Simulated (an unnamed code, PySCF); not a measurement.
Reaction 5 R1 → P1, each structure at its B3LYP-D3(BJ)/def2-SVP stationary point, reached from a drawn start (curvature not checked).
R1: NH3 (SMILES N), charge 0, multiplicity 1.
P1, H15N5 (SMILES N.N.N.N.N) (charge 0, multiplicity 1):
| atom | x (Å) | y (Å) | z (Å) |
|---|---|---|---|
| N | -0.2043 | 0.1963 | -2.1751 |
| H | 0.6439 | 0.3657 | -1.6055 |
| H | -0.2042 | -0.8072 | -2.3677 |
| H | -0.0648 | 0.6579 | -3.0756 |
| N | 0.0488 | -2.0231 | 0.3456 |
| H | -0.1026 | -2.8245 | -0.2688 |
| H | -0.7778 | -1.4253 | 0.2637 |
| H | 0.8045 | -1.4734 | -0.0689 |
| N | 0.2378 | 0.3736 | 2.1705 |
| H | 0.1207 | 0.7334 | 3.1186 |
| H | -0.6524 | 0.5157 | 1.6697 |
| H | 0.3213 | -0.6448 | 2.2410 |
| N | 2.0488 | 0.6981 | -0.1727 |
| H | 2.3142 | 1.6688 | -0.3540 |
| H | 1.5131 | 0.7064 | 0.7191 |
| H | 2.9258 | 0.2118 | 0.0266 |
| N | -2.1011 | 0.6479 | 0.1159 |
| H | -3.0043 | 0.2032 | -0.0607 |
| H | -2.3084 | 1.6408 | 0.2438 |
| H | -1.5589 | 0.5785 | -0.7657 |

P less R. No zero-point or thermal terms. One arrangement of each flexible species, with no search for the lowest. No counterpoise correction.

Run with the unnamed code; PySCF for the D3/D4 terms. No computed number here is a measurement.

Q: One of these levels gives -90.6 kJ/mol for the reaction energy. Name it.
A. SVWN5/def2-TZVPPD
B. B3LYP/def2-TZVPPD
C. r2SCAN-D4/def2-TZVPPD
D. PBE/def2-TZVPPD

A: C, r2SCAN-D4/def2-TZVPPD. The others give -161.4 (SVWN5/def2-TZVPPD), -78.2 (PBE/def2-TZVPPD), -55.9 (B3LYP/def2-TZVPPD)
